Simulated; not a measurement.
Species: GaO2H5, charge 0, singlet. GaO2H5 (SMILES O.[OH][GaH2]).
B3LYP-D3(BJ)/def2-TZVP minimum from the program:
```xyz
8

Ga     0.4668    -0.2633    -0.1638
H      0.8527    -1.5570     0.6282
H      1.4238     0.7570    -0.8666
O     -1.2676    -0.2055    -0.8155
H     -1.7381    -1.0424    -0.7740
O     -0.4324     1.0815     1.3195
H     -1.2596     0.9937     0.8015
H     -0.1490     2.0020     1.2564
```
Charge 0, spin multiplicity 1.

Quantity: atomisation energy (electronic, to ground-state atoms), in kcal/mol. Radicals and triplets start from unrestricted determinants; spin-orbit coupling is neglected. Correlated methods leave the cores frozen (noble-gas shells, and filled d and f shells in the p block). No relativity. CBS(X,Y): correlation extrapolated as X^-3, Hartree-Fock from the larger set. A bracket is a step between two methods taken in the basis named. Double hybrids freeze cores in their MP2 part. Where a partner has so few electrons that a lower coupled-cluster level is exact, that level stands in.

CCSD(T)/CBS(cc-pVTZ,cc-pVQZ) + [CCSDT(Q) - CCSD(T)]/cc-pVDZ gives 584.0 kcal/mol.

Task: What does PBE/def2-TZVPD give here, and how do the other levels compare?

Result: PBE gives 576.3 kcal/mol, 7.7 kcal/mol below it. Differences of the others: B3LYP/def2-TZVPD -16.5; PBE0/def2-TZVPD -20.6; wB97M-V/def2-TZVPD -7.2; B2PLYP/def2-TZVPD -17.2; CCSD(T)/CBS(cc-pVTZ,cc-pVQZ) -0.9 kcal/mol.
